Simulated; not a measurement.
The numbers below are computed, except where a source is named.
Hs, configuration [Rn] 5f14 6d6 7s2. Level of theory: scalar-relativistic Kohn-Sham, PBE, spin-polarised, spherical densities, finite nucleus; open shells are filled with parallel spins first (spin-orbit coupling, left out, can overturn this in heavy ions); Fermi nuclear charge, rms radius 5.97 fm (estimated from 0.836 A^(1/3) + 0.57 fm) (a radial shooting solver on a logarithmic mesh with Libxc functionals).

Normalised radial functions P(r) = r R(r), r in bohr:

r            7s up    6d up  6d down
0.0008759   0.0402   0.0000   0.0000
0.001197    0.0465   0.0000   0.0000
0.001635    0.0527   0.0001   0.0001
0.002251    0.0580   0.0002   0.0002
0.003076    0.0607   0.0004   0.0003
0.004202    0.0591   0.0008   0.0008
0.005787    0.0503   0.0018   0.0018
0.007905    0.0321   0.0039   0.0038
0.0108      0.0028   0.0083   0.0082
0.01487    -0.0361   0.0176   0.0173
0.02032    -0.0721   0.0348   0.0342
0.02776    -0.0866   0.0643   0.0632
0.03823    -0.0548   0.1090   0.1070
0.05222     0.0256   0.1566   0.1538
0.07135     0.1078   0.1764   0.1733
0.09825     0.0977   0.1152   0.1131
0.1342     -0.0413  -0.0453  -0.0446
0.1834     -0.1627  -0.2141  -0.2103
0.2525     -0.0495  -0.1946  -0.1910
0.345       0.1905   0.0818   0.0807
0.4713      0.1582   0.3445   0.3384
0.6491     -0.1946   0.2262   0.2207
0.8867     -0.3374  -0.2299  -0.2286
1.211      -0.0085  -0.6481  -0.6353
1.668       0.4872  -0.7716  -0.7496
2.279       0.7029  -0.6263  -0.6155
3.114       0.5773  -0.3849  -0.4004
4.288       0.3045  -0.1760  -0.2057
5.858       0.1066  -0.0605  -0.0847
8.003       0.0220  -0.0138  -0.0252

7s up: eigenvalue -8.342 eV, 6 radial nodes at r = 0.0111, 0.0479, 0.124, 0.269, 0.551, 1.22 bohr, <r> = 2.74 bohr, 90 % of the charge inside 4.01 bohr. 6d up: eigenvalue -5.985 eV, 3 radial nodes at r = 0.124, 0.320, 0.768 bohr, <r> = 2.06 bohr, 90 % of the charge inside 3.19 bohr. 6d down: eigenvalue -3.865 eV, 3 radial nodes at r = 0.124, 0.320, 0.767 bohr, <r> = 2.15 bohr, 90 % of the charge inside 3.42 bohr.

Run time: the run behind this took 0.39 s of wall time on one thread (processor not recorded).
